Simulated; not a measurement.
C₃₉H₄₂⁻, a nanocrystal cut from hexagonal diamond. The state is a doublet with charge -1. Geometry PBE-D4/def2-SVP, that of the neutral singlet.

Cartesian coordinates in Å:
```
C 0.498 2.262 -2.392
C -0.288 2.704 -1.148
C -1.975 1.411 -2.545
C -1.770 2.195 -1.239
C 1.878 2.625 0.216
C 0.398 2.148 0.127
C -0.398 2.574 1.387
C -2.108 1.289 -0.026
C -1.880 2.065 1.298
C -3.573 0.760 -0.116
C 0.280 2.005 2.644
C -2.193 1.154 2.495
C 0.476 0.728 -2.463
C -1.008 0.217 -2.553
C 2.666 0.618 -1.103
C 2.837 1.433 0.196
C 1.173 0.133 -1.214
C 0.374 0.590 0.046
C -1.334 -0.727 -1.365
C -1.124 0.077 -0.045
C -2.809 -1.228 -1.436
C -3.593 -0.775 -0.196
C 2.558 0.491 1.386
C 1.063 0.004 1.318
C 0.258 0.472 2.556
C -1.444 -0.856 1.164
C -1.226 -0.040 2.465
C -2.917 -1.355 1.055
C 3.651 -0.558 -1.111
C 1.124 -1.407 -1.269
C -0.349 -1.918 -1.356
C 3.325 -1.482 0.069
C 3.544 -0.684 1.360
C 1.841 -1.995 -0.022
C 1.016 -1.534 1.211
C -0.614 -2.864 -0.173
C -0.456 -2.044 1.119
C 1.817 -3.529 -0.101
C 0.363 -4.046 -0.191
H 0.072 2.708 -3.311
H 1.538 2.637 -2.355
H -0.279 3.813 -1.076
H -1.811 2.060 -3.426
H -3.022 1.069 -2.638
H -2.464 3.064 -1.213
H 2.121 3.309 -0.622
H 2.045 3.220 1.136
H -0.388 3.685 1.430
H -2.573 2.935 1.301
H -4.090 1.185 -1.000
H -4.166 1.096 0.759
H 1.317 2.377 2.735
H -0.226 2.357 3.563
H -2.109 1.709 3.449
H -3.243 0.808 2.462
H 1.040 0.386 -3.358
H -1.143 -0.366 -3.491
H 2.901 1.276 -1.965
H 3.886 1.796 0.260
H -3.308 -0.855 -2.353
H -2.842 -2.334 -1.512
H -4.642 -1.135 -0.259
H 2.714 1.057 2.328
H 0.745 0.038 3.457
H -1.439 -0.714 3.324
H -3.495 -1.075 1.959
H -2.952 -2.463 1.015
H 4.690 -0.174 -1.015
H 3.611 -1.103 -2.075
H 1.664 -1.742 -2.178
H -0.492 -2.481 -2.305
H 4.006 -2.359 0.053
H 4.585 -0.298 1.394
H 3.423 -1.324 2.257
H 1.477 -1.962 2.125
H -1.642 -3.270 -0.238
H -0.678 -2.700 1.990
H 2.414 -3.848 -0.982
H 2.336 -3.938 0.792
H 0.206 -4.635 -1.119
H 0.129 -4.726 0.654
```

Single mean-field runs in def2-SVP are fitted with def2-universal-jkfit. At PBE-D4/def2-SVP, PBE0-D4/def2-SVP the highest occupied level of the charge -1 doublet lies above zero (up to 3.16 eV). By energy differences it is unbound by 2.07 eV (vertical, to the charge 0 singlet, at PBE0-D4/def2-SVP) and held by the finite basis.

**Question.** Estimate the α-spin orbital energies around the gap (eV) with PBE-D4/def2-SVP, PBE0-D4/def2-SVP.

**Answer.** 
```
orbital  PBE-D4/def2-SVP  PBE0-D4/def2-SVP
 HOMO−5            -3.35             -4.61
 HOMO−4            -3.09             -4.34
 HOMO−3            -2.50             -3.66
 HOMO−2            -2.16             -3.30
 HOMO−1            -2.11             -3.26
   HOMO             3.04              3.16
   LUMO             3.51              4.22
 LUMO+1             3.61              4.34
 LUMO+2             3.61              4.38
 LUMO+3             3.94              4.77
 LUMO+4             4.05              4.90
 LUMO+5             4.11              4.94
 β HOMO            -2.09             -3.24
 β LUMO             3.13              3.99
```

Wall times with 81 atoms in the input: PBE-D4/def2-SVP single point, 16 s; PBE0-D4/def2-SVP single point, 20 s. They ran on one NVIDIA H100 GPU, with 5 threads of AMD EPYC 7R13. Launch command: `dft run in.yaml --threads 5 --pin off --events-out ev --progress --plain --max-ram 66560MiB --backend cuda --devices 0, --max-vram 37GiB`. Each time covers all that its run computed. The hosts and some GPUs were shared, and the program was a development build.
